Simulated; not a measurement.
Problem. Coulomb parameter of the 6d shell of the hassium ion Hs3+ in the model configuration [Rn] 5f14 6d4 7s1, as a second difference U = [E(n + 0.25) + E(n - 0.25) - 2 E(n)] / (0.25)^2 with all orbitals relaxed. "Bare": the charge of the atom changes with n. "Screened": the 7s shell takes up the change at fixed total charge, which measures U(6d,6d) + U(7s,7s) - 2 U(6d,7s). Method: scalar-relativistic Kohn-Sham, PBE, spin-unpolarised, spherical densities, finite nucleus; Fermi nuclear charge, rms radius 5.97 fm (estimated from 0.836 A^(1/3) + 0.57 fm); computed with a radial shooting solver on a logarithmic mesh with Libxc functionals. Estimate both.

Solution. U(bare) = 11.444 eV, U(screened by 7s) = 0.490 eV, against the Slater integral F0(6d,6d) = 13.605 eV with frozen orbitals.

Timing: 5 timed runs behind this needed 0.26 to 0.28 s of wall time each (median 0.27 s), on one thread (processor not recorded).
